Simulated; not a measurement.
C$_{2}$H$_{10}$N$_{2}$Si (`CC(N)[SiH2]N`), charge 0, multiplicity 1.

Q: Give a relaxed structure at PBE0-D4/def2-TZVP. (Best estimate.)

A: The calculation gave: 
Z-matrix (Å, degrees):
```
C
C 1 1.518
H 1 1.093 2 111.4
H 1 1.093 2 110.8 3 120.7
H 1 1.096 2 111.0 3 -119.6
N 2 1.464 1 109.9 3 -178.2
Si 2 1.887 1 111.4 3 -61.3
H 2 1.103 1 108.2 3 58.2
H 6 1.014 2 110.8 1 -55.1
H 6 1.013 2 110.1 1 -173.7
N 7 1.726 2 109.8 1 -162.0
H 7 1.491 2 110.8 1 80.5
H 7 1.493 2 107.4 1 -38.6
H 11 1.006 7 119.0 2 -136.3
H 11 1.008 7 119.4 2 82.7
```
This is one stationary point; other conformers may exist.

Wall-clock time of a run on this molecule (15 atoms): PBE0-D4/def2-TZVP relaxation, 36 s. It ran on 4 threads of Arm Neoverse V2. The host was shared, so the time is rough. The program was a development build.
